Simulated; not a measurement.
Values are calculated unless marked as measured or tabulated.
All-electron atom: S4+ in [Ne] 3s2 (the NIST ground configuration).

Level of theory: scalar-relativistic Kohn-Sham, exchange-only r2SCAN, spin-polarised, spherical densities, finite nucleus; meta-GGA in the generalised Kohn-Sham scheme; Fermi nuclear charge, rms radius 3.2611 fm (a radial shooting solver on a logarithmic mesh with Libxc functionals).

Energy parts (Ry):
part                   energy
total              -788.99528
kinetic             793.08219
electron-nucleus  -1830.69538
Hartree             295.79976
exchange            -47.18184

Orbitals (lengths in bohr, moments of r in powers of bohr; <r^-3> diverges for s and p1/2; r(90%) holds 90 % of the orbital's charge):
| orbital | occ. | eigenvalue (Ry) | <r^-3> | r(90%) |
|---|---|---|---|---|
| 1s | 2 | -182.3508 | - | 0.173 |
| 2s | 2 | -20.23501 | - | 0.743 |
| 2p | 6 | -16.01124 | 82.26 | 0.729 |
| 3s | 2 | -4.79562 | - | 2.18 |
| 3p | 0 | -3.82220 | 9.521 | 2.36 |
| 3d | 0 | -2.46307 | 0.6988 | 2.67 |

The highest occupied level is 3s at -65.248 eV. The density falls to 0.001 e/bohr^3 at r = 2.81 bohr. The electron density at the nucleus is 2961 e/bohr^3 (large components only).

Cost: the run behind this took 0.14 s on one thread (processor not recorded).
